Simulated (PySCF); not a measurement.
Spectra and structures to be paired. Computed, not measured: PySCF, TDDFT B3LYP/def2-SVPD, vertical, gas phase, core orbitals frozen in the response. Geometries: PBE0-D3(BJ)/def2-SVP; one conformer of each isolated species. Triplets are in the Tamm–Dancoff approximation. Atoms past krypton carry core potentials; spin–orbit coupling is left out. Ions are computed without counter-ions or solvent.

A. `Cc1c([NH3+])cnn1C(C)C`
B. `C=[CH][Sn]([I])([CH]=C)[CH]=C`
C. `C[N+]#[C-]->[Al]([F])([F])[F]`
D. `C(Cl)=O`
E. `F[BH-]1[NH2+][BH2-][NH2+]1`

Lowest singlet levels (six at most, fewer where fewer were computed) with oscillator strengths:

1. 250 nm (f 0.017); 249 nm (f 0.020); 229 nm (f 0.000); 227 nm (f 0.010 summed over 2 states); 226 nm (f 0.002); 220 nm (f 0.016); T1 4.31 eV
2. 173 nm (f 0.005 summed over 2 states); 167 nm (f 0.000); 166 nm (f 0.004 summed over 2 states); 164 nm (f 0.036 summed over 2 states); 161 nm (f 0.123); 159 nm (f 0.000); T1 6.45 eV
3. 178 nm (f 0.006); 169 nm (f 0.000); 167 nm (f 0.013); 158 nm (f 0.000); 158 nm (f 0.006); 151 nm (f 0.008); T1 6.77 eV
4. 246 nm (f 0.000); 204 nm (f 0.000); 185 nm (f 0.025); 155 nm (f 0.007); 154 nm (f 0.179); 153 nm (f 0.006); T1 4.47 eV
5. 241 nm (f 0.000); 232 nm (f 0.001); 205 nm (f 0.003); 194 nm (f 0.004); 190 nm (f 0.007); 189 nm (f 0.014); T1 4.79 eV

**Question.** Which spectrum belongs to which structure?

**Answer.** 1 = B, 2 = C, 3 = E, 4 = D, 5 = A.
- A: S1 at 5.14 eV, HOMO→LUMO (94%); Löwdin shares by element: HOMO nitrogen 39% or more, carbon 39% or more (atoms not listed hold the other 21%); LUMO hydrogen 51% or more, nitrogen 22% or more (atoms not listed hold the other 27%); HOMO -11.04 and LUMO -5.10 eV.
- B: S1 at 4.97 eV, HOMO-1/HOMO→LUMO (98%); Löwdin shares by element: HOMO (one of a set within 0.03 eV) iodine 86%, tin 6%; LUMO iodine 41%, tin 26%, carbon 17% or more (atoms not listed hold the other 16%); HOMO -7.11 and LUMO -1.14 eV.
- C: S1 at 7.16 eV, HOMO→LUMO/LUMO+1 (98%); Löwdin shares by element: HOMO fluorine 100%; LUMO (one of a set within 0.03 eV) carbon 50%, nitrogen 32%, aluminium 6%; HOMO -9.96 and LUMO -1.89 eV.
- D: S1 at 5.03 eV, HOMO→LUMO (100%); S1 has the pattern of n→π* at C=O; HOMO -8.90 and LUMO -1.99 eV; point group Cs, 2 of its 6 listed states under f = 0.0005.
- E: S1 at 6.96 eV, HOMO→LUMO (99%); Löwdin shares by element: HOMO nitrogen 28%, boron 17% or more, hydrogen 16% or more (atoms not listed hold the other 39%); LUMO boron 49%, hydrogen 18% or more (atoms not listed hold the other 33%); HOMO -7.91 and LUMO -0.06 eV; point group Cs, 2 of its 6 listed states under f = 0.0005.
A and D have S1 within 0.12 eV of each other; their strongest listed levels stand at 6.55 eV (f 0.014) and 8.07 eV (f 0.179).
B and D have S1 within 0.07 eV of each other; their strongest listed levels stand at 4.98 eV (f 0.020) and 8.07 eV (f 0.179).

A slash joins orbitals within 0.01 eV of each other, whose weights are summed (≥ marks a lower bound).

Time and hardware: 5 timed runs behind this (TDDFT B3LYP/def2-SVPD; inputs of 4 to 24 atoms) took 12 s to 11 min of wall time each (median 36 s), on one thread of various AMD EPYC and Arm Neoverse processors (where recorded). Some hosts were shared with other jobs, which can slow a run.
